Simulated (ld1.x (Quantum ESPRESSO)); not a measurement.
lawrencium PAW: all-electron and pseudo phase curves

```json
{
 "Element": "Lr",
 "Generator": "ld1.x (Quantum ESPRESSO) 7.5",
 "Type": "PAW",
 "Functional": "PBE",
 "Relativity": "scalar-relativistic",
 "Frozen core": "[Xe] 4f14 5d10",
 "Valence charge": "25",
 "Reference configuration": "5f14 6s2 6p6 6d0 7s2 7p0 (charge +1)",
 "Partial waves": "6s (bound): rcut 1.50, rcutus 1.60 bohr; 7s (bound): rcut 1.50, rcutus 1.60 bohr; 6p (bound): rcut 1.95, rcutus 2.65 bohr; 7p (bound, empty): rcut 1.95, rcutus 2.65 bohr; 6d (bound, empty): rcut 3.55, rcutus 4.10 bohr; 6d channel at -0.3 Ry: rcut 3.55, rcutus 4.10 bohr; 5f (bound): rcut 0.80, rcutus 1.05 bohr; 5f channel at 0.3 Ry: rcut 0.80, rcutus 1.05 bohr",
 "Local potential": "all-electron potential smoothed inside 2.25 bohr (lloc = -2)",
 "Core correction": "Bessel-smoothed model core inside 0.85 bohr",
 "Augmentation charge": "BESSEL, radius 0.80 bohr"
}
```

The phase is arctan(r·u′/u) with u = r·R(r), unwrapped; energies in Ry, scanned from -8 to 5 Ry. A pole is an energy at which the radial function vanishes at the test radius. The pseudo phase is shifted by a multiple of π to meet the all-electron one at the reference energy, and phase errors are pseudo minus all-electron; the curves can meet again beyond the range given. Levels narrower than the energy grid can be missing from the lists of poles.

**Question.** For each channel, where are the poles, and over which energies does the pseudopotential scatter like the atom?

**Answer.**

| channel | radius (bohr) | reference energy (Ry) | poles, all-electron | poles, pseudo | unbroken range about the reference energy with phases within 0.05 rad | phase error 1 Ry above the reference energy (rad) |
| --- | --- | --- | --- | --- | --- | --- |
| s | 4.47 | -0.84 | -0.61, 2.08 | -0.61, 2.07 | below 3.6 | -0.001 |
| p | 4.47 | -0.44 | -2.78, 0.22, 3.28 | -2.78, 0.22, 3.11 | below 1.3 | -0.002 |
| d | 4.47 | -0.59 | -0.48, 1.55, 5.00 | -0.48, 0.12 | below -0.1 | -1.856 |
| f | 4.47 | -1.45 | -1.46, 1.05, 3.62 | -1.46, 1.05, 3.63 | the whole range | +0.000 |

The ghost test of this file was not conclusive. Its overlap operator is not positive definite in a basis up to 400 Ry (lowest eigenvalue d -0.02), so the file is unfit for use: the generalised eigenproblem breaks down once the basis is large enough, and its test numbers describe a broken file.

Phases in the s channel:

| E (Ry) | all-electron | pseudo |
| --- | --- | --- |
| -8.00 | 1.488 | 1.488 |
| -7.76 | 1.486 | 1.486 |
| -7.52 | 1.485 | 1.485 |
| -7.28 | 1.483 | 1.483 |
| -7.04 | 1.482 | 1.482 |
| -6.80 | 1.480 | 1.480 |
| -6.56 | 1.478 | 1.478 |
| -6.32 | 1.476 | 1.476 |
| -6.08 | 1.474 | 1.474 |
| -5.84 | 1.472 | 1.472 |
| -5.60 | 1.469 | 1.469 |
| -5.36 | 1.466 | 1.466 |
| -5.12 | 1.464 | 1.464 |
| -4.88 | 1.461 | 1.461 |
| -4.64 | 1.457 | 1.457 |
| -4.40 | 1.454 | 1.454 |
| -4.16 | 1.449 | 1.449 |
| -3.92 | 1.445 | 1.445 |
| -3.68 | 1.440 | 1.440 |
| -3.44 | 1.434 | 1.434 |
| -3.20 | 1.427 | 1.427 |
| -2.96 | 1.419 | 1.419 |
| -2.72 | 1.409 | 1.409 |
| -2.48 | 1.397 | 1.397 |
| -2.24 | 1.382 | 1.382 |
| -2.00 | 1.362 | 1.362 |
| -1.76 | 1.333 | 1.333 |
| -1.52 | 1.284 | 1.284 |
| -1.28 | 1.177 | 1.177 |
| -1.04 | 0.665 | 0.665 |
| -0.80 | -1.308 | -1.308 |
| -0.56 | -1.603 | -1.603 |
| -0.32 | -1.712 | -1.712 |
| -0.08 | -1.807 | -1.807 |
| 0.16 | -1.948 | -1.948 |
| 0.40 | -2.294 | -2.296 |
| 0.64 | -3.444 | -3.453 |
| 0.88 | -4.251 | -4.255 |
| 1.12 | -4.481 | -4.483 |
| 1.36 | -4.582 | -4.583 |
| 1.60 | -4.640 | -4.641 |
| 1.84 | -4.680 | -4.681 |
| 2.08 | -4.712 | -4.713 |
| 2.32 | -4.740 | -4.742 |
| 2.56 | -4.768 | -4.770 |
| 2.80 | -4.798 | -4.801 |
| 3.04 | -4.836 | -4.841 |
| 3.28 | -4.891 | -4.900 |
| 3.52 | -4.988 | -5.010 |
| 3.76 | -5.235 | -5.320 |
| 4.00 | -6.284 | -6.616 |
| 4.24 | -7.347 | -7.431 |
| 4.48 | -7.595 | -7.627 |
| 4.72 | -7.691 | -7.709 |
| 4.96 | -7.742 | -7.755 |

The run behind this took 2.3 s of wall time on one thread (processor not recorded).
